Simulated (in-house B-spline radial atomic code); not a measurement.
Es II (Es+): [Rn] 5f11 7s1

Method: Dirac-Kohn-Sham PBE, spherical fractional occupations, Fermi nucleus of rms radius 5.85048 fm. Calculated with a radial B-spline atomic code at the basis-set limit.

Z_r = [3n² - l(l+1)]/(2<r>); Z_e = n√(-2ε); the last column is Slater's effective charge. Values are occupation-weighted means over j. An effective charge above Z reflects the relativistic contraction of the inner shells.

| shell | electrons | ε (eV) | <r> (bohr) | Z_r | Z_e | Slater |
| --- | --- | --- | --- | --- | --- | --- |
| 1s | 2 | -138590 | 0.0122 | 122.91 | 100.93 | 98.70 |
| 2s | 2 | -26639 | 0.05032 | 119.24 | 88.50 | 94.85 |
| 2p | 6 | -22093 | 0.04774 | 104.74 | 80.59 | 94.85 |
| 3s | 2 | -6882.5 | 0.1315 | 102.66 | 67.47 | 87.75 |
| 3p | 6 | -5618 | 0.1363 | 91.73 | 60.96 | 87.75 |
| 3d | 10 | -4407 | 0.1262 | 83.20 | 53.99 | 77.85 |
| 4s | 2 | -1829.8 | 0.2839 | 84.54 | 46.39 | 71.25 |
| 4p | 6 | -1410.8 | 0.3065 | 75.05 | 40.73 | 71.25 |
| 4d | 10 | -963.83 | 0.3199 | 65.65 | 33.67 | 59.85 |
| 4f | 14 | -544.21 | 0.3106 | 57.95 | 25.30 | 48.45 |
| 5s | 2 | -422.76 | 0.5787 | 64.80 | 27.87 | 41.35 |
| 5p | 6 | -286.8 | 0.6505 | 56.11 | 22.96 | 41.35 |
| 5d | 10 | -137.54 | 0.7595 | 45.42 | 15.90 | 27.85 |
| 6s | 2 | -64.325 | 1.281 | 42.15 | 13.05 | 11.90 |
| 6p | 6 | -32.797 | 1.618 | 32.76 | 9.32 | 11.90 |
| 5f | 11 | -11.103 | 1.16 | 27.14 | 4.52 | 17.50 |
| 7s | 1 | -9.4539 | 3.544 | 20.74 | 5.84 | 3.20 |

The least bound orbital is 7s1/2 at -9.454 eV, and it is also the most diffuse (<r> = 3.544 bohr).

Spin-orbit splittings of the orbital energies (j = l + 1/2 above j = l - 1/2 when positive): 2p 5549 eV, 3p 1303 eV, 3d 252.3 eV, 4p 352.1 eV, 4d 62.86 eV, 4f 17.35 eV, 5p 90.28 eV, 5d 13.39 eV, 6p 13.75 eV, 5f 1.786 eV.

For the 1s electron the small component carries 15.1 % of the norm, the zero-frequency Breit interaction raises the level by 663.5 eV, self-energy by 475.9 eV, and vacuum polarisation lowers it by 133.1 eV.

The calculation behind this needed 1.4 s on one thread (processor not recorded).
